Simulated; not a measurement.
CH4Cl2OSi, SMILES CO[SiH](Cl)Cl.

Geometry: PBE0-D3(BJ)/def2-SVP. Other conformers were not sampled.

Two levels are set side by side: PBE/def2-SVPD and PBE0/def2-SVPD. Energy differences of separate SCF runs at the same geometry; the states with an electron removed or added have multiplicity 2 and 2. Differences are taken from unrounded values.

| quantity | PBE0 |
|---|---|
| vertical ionisation energy (eV) | 11.00 |
| vertical singlet–triplet gap (eV) | 7.52 |

**Question.** What does PBE give, and how far is it from PBE0? (Estimate from the structure and the level; the computed values follow.)

**Answer.** 
| quantity | PBE | PBE minus PBE0 |
|---|---|---|
| vertical ionisation energy (eV) | 10.44 | -0.56 |
| vertical singlet–triplet gap (eV) | 6.85 | -0.67 |
